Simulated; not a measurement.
**Isomers**

Structures of CH₃NSSi, singlet, relaxed at PBE0-D4/def2-TZVP (vibrations not checked; lower isomers may exist, and structures with a doubtful reference or unclear bonds are left out). Computed with an electronic-structure code (basis: def2-TZVPP); correlated methods freeze the cores. B3LYP uses VWN-RPA correlation.

(1) Rank them by CCSD(T) energy, lowest first, and give each one's height above the lowest. Links in brackets join atoms within 1.22 times the sum of their covalent radii (1.1 for two metals). (To be estimated.)
A.
CH₃NSSi ([NH][Si]1[CH][SH]1)
```
7
angstrom
N -1.5443 1.0947 0.1791
Si -0.1947 0.2934 0.0795
C 1.4309 -0.0954 -0.0785
S 0.8199 -1.7742 0.0014
H 2.4728 0.1598 -0.1495
H -2.4727 0.7479 0.3499
H 0.6772 -2.1727 -1.2978
```
B.
CH₃NSSi ([SiH3][N][C][S])
```
7
angstrom
S -1.2268 0.2010 -2.4796
C -0.4727 -0.0964 -1.1377
N 0.0983 -0.3217 -0.1215
Si 0.9219 -0.6467 1.3440
H 1.5122 -2.0027 1.2615
H -0.0524 -0.5745 2.4575
H 1.9851 0.3693 1.5217
```
C.
CH₃NSSi ([NH2][Si][C][SH])
```
7
angstrom
N -1.0423 1.3659 0.4571
Si -1.1221 -0.1515 -0.3274
C 0.4486 -0.8930 -0.2116
S 1.4953 -2.0901 -0.1131
H -0.2460 1.7589 0.9288
H -1.8485 1.9653 0.4794
H 2.3150 -1.9556 -1.2133
```
D.
CH₃NSSi ([NH][CH][SiH][S])
```
7
angstrom
N -0.6867 0.6595 1.9359
C 0.2489 1.0228 1.1626
Si 0.5395 0.2012 -0.5075
S -0.5892 -1.2513 -1.1269
H -1.2230 -0.1106 1.5195
H 1.6902 0.7894 -1.2420
H 0.8955 1.8418 1.4972
```

(2) Do PBE-D4, r2SCAN-D4, PBE0-D4, B3LYP-D4, wB97M-V, HF, MP2 give the same order? (Judge from chemistry; the calculation decides.)

No T1 diagnostic of these runs exceeds 0.028. The T1 diagnostic is large here, which may signal multireference character or strong orbital relaxation, so CCSD(T) is less sure. The restricted Hartree–Fock reference is unstable towards an unrestricted one at one or more of these structures.

For scale, one of the runs: CCSD(T)/def2-TZVPP, 188 basis functions, launched by `dft run in.yaml --threads 2 --pin off --events-out ev --progress --plain --max-ram 4352MiB`. The run took 65 s on 2 CPU threads of an Arm Neoverse V1 (shared host), with 1.9 GiB of host memory at its peak.

Answers

(1) By the calculation: B (0.00 kcal/mol), D (22.48 kcal/mol), C (64.67 kcal/mol), A (74.35 kcal/mol). Heights count from the lowest.

(2) By the calculation: All do.
